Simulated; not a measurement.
Input (PBE0/def2-TZVP):

Input:
```yaml
crystal:
  periodic: [false, false, false]
  atoms:
    - {symbol: C, position_ang: [-2.42956915, 0.23161949, -0.22362836]}
    - {symbol: C, position_ang: [-1.02485410, 0.41971847, 0.35357583]}
    - {symbol: C, position_ang: [-0.01323258, -0.33430258, -0.50003007]}
    - {symbol: S, position_ang: [1.66925762, -0.19644793, 0.26799349]}
    - {symbol: H, position_ang: [-2.72075701, -0.81937018, -0.22368972]}
    - {symbol: H, position_ang: [-3.15000360, 0.77896397, 0.38257465]}
    - {symbol: H, position_ang: [-2.49480775, 0.60946303, -1.24472208]}
    - {symbol: H, position_ang: [-0.77171117, 1.48264684, 0.37504922]}
    - {symbol: H, position_ang: [-0.99174765, 0.05270141, 1.38202476]}
    - {symbol: H, position_ang: [0.06069889, 0.03953640, -1.51904958]}
    - {symbol: H, position_ang: [-0.19531939, -1.40974798, -0.51169328]}
    - {symbol: H, position_ang: [1.90783705, 1.11569498, 0.04633173]}
    - {symbol: H, position_ang: [2.45362390, -0.60893391, -0.75422594]}
basis:
  gaussian:
    orbitals: def2-TZVP
hamiltonian:
  xc: {name: PBE0}
total_charge: 1
```

Output:

```
Functional definition: PBE0
integrals: 0.10 GiB planned
1207 factors; their error is unknown
mean field: 0.91 GiB planned
mean field evaluation 1: about -14063.1133 eV, gradient 8.2e1 eV
mean field evaluation 2: about -14001.0504 eV, gradient 1.6e2 eV
mean field evaluation 4: about -14079.2062 eV, gradient 9.6e0 eV
mean field evaluation 8: about -14079.4051 eV, gradient 1.7e-1 eV
mean field evaluation 16: about -14079.4058 eV, gradient 1.3e-4 eV
mean field -14079.40583097 eV, -517.4086209240 hartree, gradient 3.9e-5 eV, S^2 0.000000; 0 other end points of the search recorded, 0 dependent functions left out
reference -14079.40586093 eV, -517.4086220251 hartree; 21, 21 occupied and 163, 163 virtual orbitals, 1207 factors
Total energy: -14079.40586093 eV, -517.4086220251 hartree
```

It need not be the lowest isomer of its formula.
